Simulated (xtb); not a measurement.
xtb was given this input:
```
$ xtb mol.xyz --gfn 2 --opt --json

# file mol.xyz
5

C     -0.02751452    -0.09487065     0.53777109
H     -0.03798145     0.05028020     1.49265485
Cl    -0.00040454     1.64047648    -0.12698903
Cl     1.37971583    -0.78388270    -0.07056252
Cl    -1.44431534    -0.82172838    -0.18172466
```

Task: What does this run give for the HOMO-LUMO gap, dipole moment, total energy at the end of the optimisation?

Result: 
The HOMO-LUMO gap comes out as 5.63 eV and the dipole moment comes out as 1.20 D. The total energy at the end of the optimisation is -16.283054 Ha.
